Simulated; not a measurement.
PBE against PBE0 for NiH. Each level is taken at its own relaxed geometries (where no basis is named, def2-TZVP; DFT functionals carry a dispersion term only where D3 is named).

The structure compared is the lowest at PBE0 among those that both levels reach and that pass the checks made (modes over 15 cm⁻¹, clear bonding, no singlet with degenerate open orbitals and, where defined, T1 under 0.022 for singlets or 0.03 for open shells and <S²> within 0.1 of the pure value). Its geometry at PBE0:

```xyz
2

Ni    -0.0334    -0.0073    -0.7357
H      0.0334     0.0073     0.7357
```
Charge 0, spin multiplicity 2.

```csv
quantity,PBE,r2SCAN,B3LYP (VWN5),PBE0
quartet above doublet (kcal/mol),?,30.7,38.2,33.3
mean Ni–H bond of the doublet (Å),?,1.457,1.473,1.473
highest mode of the doublet (cm⁻¹),?,2001,1924,1927
```

Estimate the withheld PBE values from the levels shown.


- quartet above doublet (kcal/mol), PBE: 42.9
- mean Ni–H bond of the doublet (Å), PBE: 1.470
- highest mode of the doublet (cm⁻¹), PBE: 1941

PBE − PBE0: quartet above doublet (kcal/mol) +9.6; mean Ni–H bond of the doublet (Å) -0.003; highest mode of the doublet (cm⁻¹) +14.

Energy differences are electronic, without zero-point terms. Open shells are unrestricted. The multiplicity alone is fixed; the levels may sit in different spatial states. CCSD(T) was run as well and its T1 diagnostic is 0.037 or more at all its ends: a warning sign that the checks above can't see in DFT.

PBE0 is itself an approximate functional, so these are differences between two approximations. Differences are taken before rounding.
Like structures have the same bonds, angles within 12° and torsions within 30°; open shells and d-metal species must also agree within 0.045 Å and 12 % in the top mode, and such a diatomic may not be both longer by over 0.015 Å and stiffer by over 3 % at one level, to screen out the grossest mismatches of electronic state.
Bonds are judged by distance (1.2 times the sum of covalent radii, 1.32 for bridging hydrogen, 1.5 where pieces are held stiffly; atoms across a flat four-ring of two O, N, S or halogen bridges, and doubly bridged s-block atoms, are not joined).
